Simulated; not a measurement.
Reaction (ligand exchange at the Si–S bond): `C[SiH2]S[SiH](C)Cl` + `OB(O)[TeH]` → `C[SiH2][Te]B(O)O` + `C[SiH](S)Cl`

Computed with an electronic-structure code on PBE0-D4/def2-TZVP structures; ΔE is electronic, products minus reactants. CBS: MP2 limit from def2 TZ/QZ plus the TZ coupled-cluster correction, frozen cores. DFT in def2-TZVPP. B3LYP here is the variant with VWN-RPA as its local correlation; programs differ in this. Elements past krypton have def2 core potentials. For Te outer-core shells are correlated without core-valence functions, which leaves a few kJ/mol of doubt a bond. One conformer a species, not always the lowest.

| level | ΔE (kcal/mol) |
| --- | --- |
| B3LYP-D4 | 0.8 |
| ωB97X-V | 0.4 |
| ωB97M-V | 0.6 |
| r2SCAN | 0.4 |
| SCS-MP2/def2-TZVPP | -0.4 |
| CCSD(T)/def2-TZVPP | 0.0 |
| HF/def2-QZVPP | -1.2 |
| MP2/CBS(def2) | -0.7 |

Q: What does CCSD(T)/CBS give? (An estimate is asked.)

A: Computed: -0.2 kcal/mol. The listed levels differ from it by 1.0, 0.6, 0.8, 0.6, -0.2, 0.2, -1.0, -0.5 kcal/mol.

Largest T1 diagnostic among the species: 0.012.

The D4 term adds +1.6 kcal/mol with B3LYP and +1.0 kcal/mol with PBE0; it sums over pairs of atoms, weighted by their polarisabilities, and B3LYP, whose exchange is more repulsive, gets the larger term. In def2-TZVPP, CCSD(T) changes the Hartree–Fock value by +1.3 kcal/mol (the triples alone add +0.3 kcal/mol) and MP2 changes it by +0.7 kcal/mol.

CCSD(T)/CBS has its own doubt, a few kJ/mol and more with outer-core shells, so smaller differences from it don't rank the levels.

Wall-clock times of runs on species here (7 to 15 atoms): PBE0-D4/def2-TZVPP single point (4 runs), 2.5 to 7.5 s each on 2 threads, plus one NVIDIA H100 GPU for 2 of the runs; PBE0-D4/def2-TZVP vibrational analysis (2 runs), 92 s to 2.1 min each on 2 threads. The processor was AMD EPYC 7R13 (where recorded). Some hosts and some GPUs were shared with other jobs. The program was a development build.
